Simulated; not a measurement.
The numbers below are computed, except where a source is named.
All-electron atom: the tungsten ion W4+ in [Xe] 4f14 5d2.

Code: a radial shooting solver on a logarithmic mesh with Libxc functionals. Model: scalar-relativistic Kohn-Sham, exchange-only B88, spin-polarised, spherical densities, point nucleus; open shells are filled with parallel spins first (spin-orbit coupling, left out, can overturn this in heavy ions).

Energy parts (eV):
total: -439095.11
kinetic: 484045.50
electron-nucleus: -1082927.22
Hartree: 168453.92
exchange: -8667.31

Orbitals (lengths in bohr, moments of r in powers of bohr; <r^-3> diverges for s and p1/2; r(90%) holds 90 % of the orbital's charge):
| orbital | occ. | eigenvalue (eV) | r(90%) | <r^-3> |
|---|---|---|---|---|
| 1s up | 1 | -69548.00 | 0.0334 | - |
| 1s down | 1 | -69548.01 | 0.0334 | - |
| 2s up | 1 | -12038.96 | 0.120 | - |
| 2s down | 1 | -12038.84 | 0.120 | - |
| 2p up | 3 | -10533.31 | 0.113 | 19760 |
| 2p down | 3 | -10533.22 | 0.113 | 19760 |
| 3s up | 1 | -2804.829 | 0.295 | - |
| 3s down | 1 | -2804.803 | 0.295 | - |
| 3p up | 3 | -2359.070 | 0.301 | 4407 |
| 3p down | 3 | -2359.039 | 0.301 | 4407 |
| 3d up | 5 | -1846.640 | 0.283 | 566.1 |
| 3d down | 5 | -1846.570 | 0.283 | 566.0 |
| 4s up | 1 | -611.8636 | 0.645 | - |
| 4s down | 1 | -611.7663 | 0.645 | - |
| 4p up | 3 | -465.6704 | 0.695 | 1024 |
| 4p down | 3 | -465.5786 | 0.695 | 1024 |
| 4d up | 5 | -280.4928 | 0.767 | 112.5 |
| 4d down | 5 | -280.3784 | 0.766 | 112.5 |
| 4f up | 7 | -75.3213 | 1.01 | 19.09 |
| 4f down | 7 | -75.0504 | 0.998 | 19.20 |
| 5s up | 1 | -121.3137 | 1.52 | - |
| 5s down | 1 | -120.1096 | 1.51 | - |
| 5p up | 3 | -85.0100 | 1.78 | 151.9 |
| 5p down | 3 | -83.3975 | 1.77 | 155.3 |
| 5d up | 2 | -43.3210 | 2.50 | 9.675 |
| 5d down | 0 | -41.1785 | 2.51 | 9.908 |

The highest occupied level is 5d up at -43.321 eV. Spin moment in Bohr magnetons: 2. The density falls to 0.001 e/bohr^3 at r = 3.16 bohr.

The calculation behind this needed 0.39 s of wall time on one thread (processor not recorded).
